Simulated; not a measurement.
A set of 12 reactions (ligand exchange), with CCSD(T)/CBS values in kJ/mol:

```json
{"reaction": "`C=C[SiH2][SiH](O)O` + `O[SiH2]F` → `O[SiH](O)O[SiH2]F` + `C=C[SiH3]`", "ΔE": "-150.0"}
{"reaction": "`O[SiH2]O[SiH](Cl)Cl` + `N[SiH](F)F` → `F[SiH](F)N[SiH](Cl)Cl` + `O[SiH2]O`", "ΔE": "57.3"}
{"reaction": "`CC[SiH2][SiH3]` + `O[SiH2]F` → `F[SiH2]O[SiH2][SiH3]` + `CC`", "ΔE": "-106.0"}
{"reaction": "`C[O][Al]([CH3])[OH]` + HCl → `C[O][Al]([OH])[Cl]` + CH₄", "ΔE": "-163.4"}
{"reaction": "`[CH3][Sn]([CH3])([CH3])[Cl]` + `CCNCC` → `CC[N](CC)[Sn]([CH3])([CH3])[CH3]` + HCl", "ΔE": "114.7"}
{"reaction": "`C[Se][GeH3]` + `CN[SiH3]` → `C[N]([SiH3])[GeH3]` + `C[SeH]`", "ΔE": "46.6"}
{"reaction": "`O[SiH2][NH][ZnH]` + `CO[SiH](O)O` → `CO[SiH](O)O[SiH2]O` + `[NH2][ZnH]`", "ΔE": "-42.9"}
{"reaction": "`[F][GeH2][SiH2]S` + `N[SiH3]` → `[SiH3]N[SiH2]S` + `[F][GeH3]`", "ΔE": "-59.6"}
{"reaction": "`N[Si@H](Cl)[Si@@H](N)F` + `O[SiH3]` → `N[SiH](Cl)O[SiH3]` + `N[SiH2]F`", "ΔE": "-141.8"}
{"reaction": "`B[SiH2]Cl` + `BNC` → `BN(C)[SiH2]Cl` + BH₃", "ΔE": "-67.4"}
{"reaction": "`[GeH3][O][GeH3]` + `OC[TeH]` → `[GeH3][O]C[TeH]` + `[OH][GeH3]`", "ΔE": "13.0"}
{"reaction": "`[CH3][Al]([OH])[SiH3]` + `OB(O)Br` → `OB(Br)O[SiH3]` + `[CH3][AlH][OH]`", "ΔE": "-84.4"}
```

Calculated with an electronic-structure code (gas phase, PBE0-D4/def2-TZVP geometries, no zero-point term in ΔE). CCSD(T)/CBS adds triple-zeta CCSD(T) − MP2 to the extrapolated MP2 energy (def2 sets, frozen cores). This one scheme is used for every species. DFT in def2-TZVPP. B3LYP here is the variant with VWN-RPA as its local correlation; programs differ in this. def2 core potentials past Kr. For Br, Ge, Se, Sn, Te outer-core shells are correlated without core-valence functions, which leaves a few kJ/mol of doubt a bond. Scalar relativity is left out up to krypton. Each species was taken in one conformer, which may not be the lowest.

Problem. Give the mean, mean absolute and largest difference (level minus CCSD(T)/CBS, kJ/mol) for: r2SCAN-D4, PBE0-D4, ωB97X-V, ωB97M-V, B2PLYP, PBE, r2SCAN, PBE0, B3LYP, MP2/def2-TZVPP, SCS-MP2/def2-TZVPP, HF/def2-QZVPP, MP2/def2-QZVPP, HF/CBS(def2). (Best estimate.)

Solution. Computed: 
```csv
level,mean,mean absolute,largest
r2SCAN-D4,4.7,5.3,15.6
PBE0-D4,9.7,10.3,19.5
ωB97X-V,2.7,2.8,12.9
ωB97M-V,0.8,2.1,10.5
B2PLYP,1.1,4.3,21.1
PBE,15.9,16.8,29.3
r2SCAN,5.5,6.2,21.8
PBE0,12.0,12.4,29.5
B3LYP,5.7,7.4,36.8
MP2/def2-TZVPP,-4.3,4.5,-11.6
SCS-MP2/def2-TZVPP,-4.9,5.6,-11.1
HF/def2-QZVPP,-6.1,19.7,58.6
MP2/def2-QZVPP,-4.4,4.4,-11.8
HF/CBS(def2),-6.2,19.9,58.7
```

The largest T1 diagnostic in the set is 0.016, for `[NH2][ZnH]` (customary mark 0.02).

CCSD(T)/CBS is a level of theory with its own doubt, and the functionals carry their triple-zeta basis error, so these figures describe this set and don't rank the functionals.

Wall times of runs on species here (2 to 28 atoms): PBE0-D4/def2-TZVPP single point (46 runs), 0.2 to 20 s each on 2 to 6 threads, plus one NVIDIA H100 GPU for 8 of the runs; B97M-V/def2-TZVPP single point (35 runs), 0.7 to 23 s each on 2 to 4 threads, plus one NVIDIA H100 GPU for 2 of the runs; MP2/def2-QZVPP single point (37 runs), 3.2 to 84 s each on 2 to 6 threads, plus one NVIDIA H100 GPU for 9 of the runs; PBE0-D4/def2-TZVP vibrational analysis (35 runs), 1.5 s to 9.5 min each on 2 to 4 threads, plus one NVIDIA H100 GPU for 3 of the runs. They ran on various AMD EPYC, Arm Neoverse and Intel Xeon processors (where recorded). Some hosts and some GPUs were shared with other jobs. The program was a development build.
